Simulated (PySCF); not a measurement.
Intended: C₃H₁₂Si₂ (SMILES C[Si](C)(C)[SiH3]), singlet, geometry from GFN2-xTB, CASSCF(2,3)/STO-3G run with PySCF.

PySCF was given this input:
```python
from pyscf import gto, scf, mcscf
import numpy

mol = gto.M(
    atom='''
Si    1.071870    1.601854    0.373803
Si   -0.198312   -0.296367   -0.069159
C    -0.632792   -1.239107    1.538002
C     0.736405   -1.513681   -1.211502
C    -1.845683    0.149356   -0.934027
H     2.343736    1.295191    1.037790
H     1.422940    2.349276   -0.838910
H     0.383482    2.557726    1.248442
H    -1.226340   -2.127216    1.337499
H     0.263948   -1.557788    2.061882
H    -1.202284   -0.613436    2.219445
H     1.669166   -1.839586   -0.759958
H     0.980429   -1.051150   -2.163693
H     0.147910   -2.402804   -1.422153
H    -1.669590    0.655639   -1.878918
H    -2.447085    0.811555   -0.317620
H    -2.443708   -0.733629   -1.143654
''',
    basis='sto-3g',
    charge=0,
    spin=0,
    verbose=4,
)

mf = scf.RHF(mol)
mf.kernel()
mc = mcscf.CASSCF(mf, 3, 2)
mc.fix_spin_(ss=0.0)
mc.max_cycle_macro = 1
mc.kernel()
occ = numpy.linalg.eigvalsh(mc.fcisolver.make_rdm1(mc.ci, mc.ncas, mc.nelecas))[::-1]
ss = mc.fcisolver.spin_square(mc.ci, mc.ncas, mc.nelecas)[0]
print('natural occupations', occ.round(4), ' <S^2>', round(ss, 4))
```

Output, abridged:

```
******** <class 'pyscf.mcscf.mc1step.CASSCF'> ********
CAS (1e+1e, 3o), ncore = 28, nvir = 14
max_cycle_macro = 1
max_cycle_micro = 4
conv_tol = 1e-07
conv_tol_grad = None
orbital rotation max_stepsize = 0.02
orbital rotation threshold for CI restart = 0.01
augmented hessian ah_max_cycle = 30
augmented hessian ah_conv_tol = 1e-12
augmented hessian ah_linear dependence = 1e-14
augmented hessian ah_level shift = 1e-08
augmented hessian ah_start_tol = 2.5
augmented hessian ah_start_cycle = 3
augmented hessian ah_grad_trust_region = 3
kf_trust_region = 3
kf_interval = 4
ci_response_space = 4
ci_grad_trust_region = 3
with_dep4 0
natorb = False
canonicalization = True
sorting_mo_energy = False
ao2mo_level = 2
internal_rotation = False
******** <class 'pyscf.fci.addons.SpinPenaltyFCISolver'> ********
max. cycles = 50
conv_tol = 1e-08
davidson only = True
linear dependence = 1e-12
level shift = 0.001
max iter space = 12
nroots = 1
pspace_size = 400
spin = None
CASCI E = -690.487514885930  S^2 = 0.0000000
Set conv_tol_grad to 0.000316228
macro iter   1 ( 21 JK    4 micro), CASSCF E = -690.492901277088  dE = -5.38639116e-03  S^2 = 0.0000000
               |grad[o]|=0.00877  |grad[c]|=0.0257  |ddm|=0.011  |maxRot[o]|=0.313
1-step CASSCF not converged,   1 macro ( 21 JK   4 micro) steps
CASSCF canonicalization
Density matrix diagonal elements [1.97877988e+00 2.02125903e-02 1.00753334e-03]
CASSCF energy = -690.492901277088
CASCI E = -690.492901277088  E(CI) = -1.17634543742497  S^2 = 0.0000000
natural occupations [1.9788e+00 2.0200e-02 1.0000e-03]  <S^2> 0.0
```

Diagnose this run.

max_cycle_macro is too small. The run doesn't converge: `1-step CASSCF not converged,   1 macro ( 21 JK   4 micro) steps`. Mend: leave the default.
```diff
 mc.fix_spin_(ss=0.0)
-mc.max_cycle_macro = 1
 mc.kernel()
```
The mended run converges to -690.49329 Eh.
